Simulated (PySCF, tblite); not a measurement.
Isomers of C7H13NOSi, one GFN2-xTB conformer each. Single-point energies are computed at PBE0/pcSseg-1 (PySCF, gas phase, no added dispersion term), electronic only.

Task: Rank them by PBE0/pcSseg-1 energy, lowest first (kcal/mol).
A. `[CH3:1][CH2:2][Si@H:3]1[C:4](=[O:5])[CH:6]=[C:7]1[N:8]([CH3:9])[CH3:10]` with C1–C2–Si3–C4 -36°
B. `[CH3:1][C@@:2]([CH:3]=[O:4])([CH2:5][C:6]#[N:7])[CH2:8][CH2:9][SiH3:10]` with C1–C2–C3–O4 119°, C1–C2–C5–C6 69°, C1–C2–C8–C9 180°, C2–C8–C9–Si10 -173°

Result: B (0.0), A (1.4).

As drawn, the lower has a C≡N group and a quaternary carbon, which the higher lacks; the higher has a four-membered ring and a C=C bond outside aromatic rings, which the lower lacks. Neighbours under 2.5 kcal/mol apart (C[C@@](C=O)(CC#N)CC[SiH3] and CC[Si@H]1C(=O)C=C1N(C)C) can change places with a better method, another conformer or zero-point energy. GFN2-xTB itself gives, in the same order: 0.0, 4.9. Both levels put the same isomer lowest.

Task: Which frontier levels, dipoles and rotational constants go with these structures?

Result: 
```json
{"SMILES": "C[C@@](C=O)(CC#N)CC[SiH3]", "HOMO (eV, PBE0/pcSseg-1)": "-7.90", "LUMO (eV)": "-1.16", "dipole (D)": "2.93", "A, B, C (MHz)": "1241, 762.4, 576.3"}
{"SMILES": "CC[Si@H]1C(=O)C=C1N(C)C", "HOMO (eV, PBE0/pcSseg-1)": "-5.84", "LUMO (eV)": "-0.34", "dipole (D)": "6.63", "A, B, C (MHz)": "1386, 895.2, 657.6"}
```

Task: What happens when harmonic zero-point energies from GFN2-xTB frequencies are added?

Result: 
```
                   SMILES  ZPE (kcal/mol)  electronic (kcal/mol)  with ZPE (kcal/mol)
C[C@@](C=O)(CC#N)CC[SiH3]           112.4                    0.0                  0.0
  CC[Si@H]1C(=O)C=C1N(C)C           115.7                    1.4                  4.7
```

The zero-point energies span 3.3 kcal/mol. The order is unchanged.

Task: As an exercise, what shares would exp(−E/RT) give at 500 K from these electronic energies alone (no entropy, no degeneracies)?

Result: RT = 0.994 kcal/mol: C[C@@](C=O)(CC#N)CC[SiH3] 80.7 %, CC[Si@H]1C(=O)C=C1N(C)C 19.3 %.

Wall-clock times with 23 atoms in the input: PBE0/pcSseg-1 NMR shielding in PySCF (2 runs), 74 s to 1.7 min each. They ran on one thread of Arm Neoverse V1. The hosts were shared with other jobs, which can slow a run.
